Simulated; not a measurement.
Input file for CH$_{7}$NOSi$_{2}$ (`C=N[SiH2][SiH2]O`):

```yaml
crystal:
  periodic: [false, false, false]
  atoms:
    - {symbol: C, position_ang: [-1.689221, 0.986620, 1.207445]}
    - {symbol: N, position_ang: [-0.578326, 0.966085, 0.616594]}
    - {symbol: Si, position_ang: [0.678966, -0.236423, 0.852457]}
    - {symbol: Si, position_ang: [0.944441, -0.949219, -1.370232]}
    - {symbol: O, position_ang: [0.561756, 0.382235, -2.270405]}
    - {symbol: H, position_ang: [-1.985354, 0.268700, 1.987569]}
    - {symbol: H, position_ang: [-2.433975, 1.751677, 0.960522]}
    - {symbol: H, position_ang: [0.290444, -1.286185, 1.844854]}
    - {symbol: H, position_ang: [1.874920, 0.486961, 1.359863]}
    - {symbol: H, position_ang: [2.326090, -1.378668, -1.707955]}
    - {symbol: H, position_ang: [0.028985, -2.088766, -1.665442]}
    - {symbol: H, position_ang: [0.058274, 1.041785, -1.781268]}
basis:
  gaussian: {orbitals: def2-SVP}
correlation: {method: ccsd_t}
```

```sh
$ dft run in.yaml --threads 4 --pin off --events-out ev --progress --plain
```

Output of the program, abridged:

```
Functional definition: HF
1110 factors; integrals over basis functions are off by at most 1.3e-3 eV
mean field evaluation 1: about -20372.7746 eV, gradient 4.0e1 eV
mean field evaluation 2: about -20372.7777 eV, gradient 4.0e1 eV
mean field evaluation 4: about -20376.6156 eV, gradient 3.8e0 eV
mean field evaluation 8: about -20376.6729 eV, gradient 6.5e-4 eV
mean field -20376.67289633 eV, -748.8289171352 hartree, gradient 3.0e-6 eV, S^2 0.000000; 0 other end points of the search recorded, 0 dependent functions left out
13 core orbitals not correlated: weight in the atoms' cores, before any rotation towards them, 1.000 or more for the frozen orbitals, at most 0.000 for the correlated occupied ones
reference -20376.67289633 eV, -748.8289171352 hartree; 15, 15 occupied and 85, 85 virtual orbitals, 1110 factors
second order -18.37351032 eV of doubles, -0.00000000 eV of singles
cycle   1  -19.20325162 eV  change   -8.3e-1 eV  update   1.1e-1
cycle   2  -19.80748543 eV  change   -6.0e-1 eV  update   3.4e-2
cycle   3  -19.94191507 eV  change   -1.3e-1 eV  update   1.7e-2
cycle   4  -19.93561684 eV  change    6.3e-3 eV  update   4.6e-3
cycle   5  -19.93576069 eV  change   -1.4e-4 eV  update   1.9e-3
cycle   6  -19.93626269 eV  change   -5.0e-4 eV  update   5.7e-4
cycle   7  -19.93599109 eV  change    2.7e-4 eV  update   2.3e-4
cycle   8  -19.93594587 eV  change    4.5e-5 eV  update   8.1e-5
cycle   9  -19.93596683 eV  change   -2.1e-5 eV  update   3.5e-5
perturbative correction -0.58874214 eV, -0.0216358744 hartree
Total energy: -20397.19760530 eV, -749.5831862777 hartree
```

Hardware: 4 threads of a server CPU on a shared host. Wall time 6 s, peak host memory 0.54 GiB.

Correlation energy per correlated electron: -0.684 eV. T1 diagnostic: 0.0134.

Hardware for the timed runs behind this: 4 threads of Arm Neoverse V1. The machines were shared with other jobs. The program was a development build.
